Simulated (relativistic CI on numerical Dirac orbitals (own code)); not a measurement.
Computed by Dirac-Coulomb-Breit CI, KLI orbitals optimised for each configuration, model QED (radiative potential, 1s self-energy scaled to tabulated hydrogen-like ionisation energies), unscaled Slater integrals (own radial code, finite nucleus).

Configuration list (outside the closed core [Ar] 3d10): 4s2.4p6.4d7, 4s2.4p6.4d6.4f, 4s2.4p5.4d8, 4s2.4p5.4d7.4f, 4s.4p6.4d8, 4s.4p6.4d7.4f, 4s2.4p6.4d6.5s, 4s2.4p6.4d5.4f.5s, 4s2.4p6.4d6.5p, 4s2.4p5.4d7.5s, 4s2.4p6.4d6.5f, 4s2.4p6.4d5.5s.5p, 4p6.4d8.4f, 4s2.4p6.4d6.6s, 4s.4p6.4d7.5s, 4p6.4d9, 4p5.4d10, 4p5.4d9.4f, 4s2.4p6.4d5.5s2, 4s2.4p6.4d4.4f.5s2, 4s2.4p5.4d5.4f.5s2, 4s.4p6.4d5.4f.5s2, 4p6.4d8.5s, 4p5.4d9.5s, 4p5.4d8.4f.5s, 4p6.4d7.5s2, 4p6.4d6.4f.5s2, 4p5.4d8.5s2, 4p5.4d7.4f.5s2. Double excitations out of closed p, d and f shells are left out; levels of such configurations are missing from the list, as are those of other unlisted configurations, and high levels can miss mixing partners.

At this charge energies of transitions that change n are usually good to better than 1 %, and those within a shell (Δn = 0) to a few per cent.

Outline of the computed level scheme of No LX. Lowest level of each configuration: 4s2.4p6.4d7 4F_9/2 at 0.000 eV; 4s2.4p6.4d6.4f 4G°_9/2 at 326.409 eV; 4s2.4p5.4d8 2D°_5/2 at 372.962 eV.

Some strong electric-dipole decays among the lowest 45 levels: 4s2.4p5.4d8 4G°_11/2 → 4s2.4p6.4d7 4F_9/2 (4.1e+11 s⁻¹); 4s2.4p6.4d6.4f 2D°_3/2 → 4s2.4p6.4d7 2P_3/2 (4.0e+11 s⁻¹); 4s2.4p5.4d8 4G°_11/2 → 4s2.4p6.4d7 4F_9/2 (3.9e+11 s⁻¹); 4s2.4p6.4d6.4f 2F°_5/2 → 4s2.4p6.4d7 2D_5/2 (2.0e+11 s⁻¹); 4s2.4p6.4d6.4f 2D°_3/2 → 4s2.4p6.4d7 2D_5/2 (1.1e+11 s⁻¹); 4s2.4p5.4d8 2F°_7/2 → 4s2.4p6.4d7 2D_5/2 (8.7e+10 s⁻¹); 4s2.4p6.4d6.4f 4F°_9/2 → 4s2.4p6.4d7 4F_9/2 (6.8e+10 s⁻¹); 4s2.4p5.4d8 2D°_5/2 → 4s2.4p6.4d7 2P_3/2 (5.5e+10 s⁻¹).

LS names give the leading component of a level, which can be under half, so a name can repeat, a term be missing and a line seem to break the LS rules.

Timing: the run behind this took 18 s of wall time on one thread of Intel Xeon Platinum 8488C (Sapphire Rapids). The host was shared, so the time is rough.
